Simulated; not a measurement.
Reaction (formal exchange of groups at the Si–N bond): `CS[SiH](N)F` + SiH₄ → `CS[SiH](F)[SiH3]` + NH₃

Calculated with an electronic-structure code (gas phase, PBE0-D4/def2-TZVP geometries, no zero-point term in ΔE). CCSD(T)/CBS adds triple-zeta CCSD(T) − MP2 to the extrapolated MP2 energy (def2 sets, frozen cores). This one scheme is used for every species. DFT in def2-TZVPP. Each species was taken in one conformer, which may not be the lowest.

CCSD(T)/CBS gives +76.0 kJ/mol.

(1) Another level gave +56.8 kJ/mol. Which?
A. HF/def2-TZVPP
B. ωB97M-V/def2-TZVPP
C. ωB97X-V/def2-TZVPP
D. PBE-D4/def2-TZVPP

Largest T1 diagnostic among the species: 0.012.

Answers

(1) D. PBE-D4 56.8, ωB97M-V 82.6, ωB97X-V 76.8, HF/def2-TZVPP 95.8 kJ/mol.

In def2-TZVPP, CCSD(T) changes the Hartree–Fock value by −18.3 kJ/mol (the triples alone add −2.8 kJ/mol) and MP2 changes it by −12.0 kJ/mol. From PBE to PBE0 (25 % exact exchange), in def2-TZVPP and without D4, ΔE moves by +7.7 kJ/mol.

CCSD(T)/CBS has its own doubt, a few kJ/mol and more with outer-core shells, so smaller differences from it don't rank the levels.

Wall times of runs on species here: CCSD(T)/def2-TZVPP single point (4 runs), 1 s to 3.3 min each. They ran on 2 to 4 threads of various AMD EPYC, Arm Neoverse and Intel Xeon processors (where recorded). Some shared hosts; development build.
